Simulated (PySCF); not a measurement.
## Orbital energies, ionisation energy and electron affinity

Compound: cyclo-(F2GeCH2)2, C₂H₄F₄Ge₂.
Structure used (PBE0-D3(BJ)/def2-SVP), in Å, numbered top down from 1:
```
atom  x, y, z in Å
Ge1   -1.3331    0.1382   -0.0644
F2    -2.2178    1.3370   -0.9402
F3    -2.5322   -0.8362    0.7094
C4     0.0433    0.8439    1.1412
Ge5    1.3520   -0.1550    0.0748
F6     2.2393   -1.3546    0.9465
F7     2.5511    0.8229   -0.6947
C8    -0.0242   -0.8583   -1.1331
H9    -0.0483    0.5195    2.1879
H10    0.1656    1.9364    1.1042
H11   -0.1456   -1.9510   -1.1031
H12    0.0654   -0.5255   -2.1774
```

Level: CAM-B3LYP/def2-SVPD (PySCF). Frontier orbitals with their largest atomic shares (Löwdin; up to four atoms above 4 %):

| orbital | ε (eV) | main atoms |
| --- | --- | --- |
| HOMO−3 | -13.39 | F7 23 %, F6 23 %, F2 21 %, F3 21 % |
| HOMO−2 | -11.82 | C8 17 %, C4 17 %, Ge1 11 %, Ge5 11 % |
| HOMO−1 | -11.29 | C8 27 %, C4 27 %, Ge5 10 %, Ge1 10 % |
| HOMO | -10.48 | ? |
| LUMO | -0.37 | Ge1 25 %, Ge5 25 %, C8 8 %, C4 8 % |
| LUMO+1 | 0.17 | Ge5 17 %, Ge1 17 %, C4 16 %, C8 16 % |
| LUMO+2 | 1.29 | C4 15 %, C8 15 %, H9 8 %, H10 8 % |

What vertical ionisation energy does ΔSCF give, and how far is −ε(HOMO) from it?

ΔSCF: 11.28 eV (1089 kJ/mol; threshold wavelength 110 nm); ⟨S²⟩ of the doublet left behind is 0.763, against 0.75 for a pure doublet. −ε(HOMO) is 10.48 eV, 0.80 eV below it. In exact Kohn–Sham theory the two would be equal; CAM-B3LYP (range-separated hybrid) falls short of its own ΔSCF value by 7 %. Holes in the HOMO−1 and HOMO−2 were tried too where these lie within 1.2 eV of the HOMO; the lowest converged state counts.

On which atoms does the HOMO lie?

C4 (carbon bonded to 2 Ge and 2 H) 25 %, C8 (carbon bonded to 2 Ge and 2 H) 25 %, Ge1 (germanium bonded to 2 C and 2 F) 12 %, Ge5 (germanium bonded to 2 C and 2 F) 12 %, so no atom holds as much as 40 %. The HOMO−1 lies 0.81 eV lower.

And the vertical electron affinity, the fundamental gap, Mulliken's electronegativity and the hardness (with the factor ½)?

EA = -0.30 eV by ΔSCF (−ε(LUMO) = 0.37 eV); a negative value means that the added electron isn't bound at this geometry and level, and the number then depends on the basis. IE − EA = 11.58 eV against an orbital gap of 10.11 eV; (IE + EA)/2 = 5.49 eV; (IE − EA)/2 = 5.79 eV.

The lowest singlet excitation (vertical TDDFT, same level) lies at 6.75 eV. How far is it below IE − EA?

IE − EA = 11.58 eV, so by 4.83 eV.

With α = 72.9 au, estimate the like-pair dispersion coefficient by London's formula C6 = (3/4)α²I.

I = 0.4146 Eh, so C6 ≈ 1650 au, a rough estimate.

What total energies stand behind the ΔSCF value?

E(N) = -4631.41230 Eh and E(N − 1) = -4630.99770 Eh at the same geometry, 0.41460 Eh apart. With one more electron, E(N + 1) = -4631.40125 Eh.

One conformer (not necessarily the lowest) at the PBE0-D3(BJ)/def2-SVP geometry, without solvent, vibrations or thermal averaging. The calculation is non-relativistic, for germanium too.

Time and hardware: the TDDFT CAM-B3LYP/def2-SVPD run behind this (12 atoms in its input) needed 9.3 min of wall time on one thread of Intel Xeon at 2.5 GHz, with a peak memory of 1.5 GiB. The host was shared with other jobs.
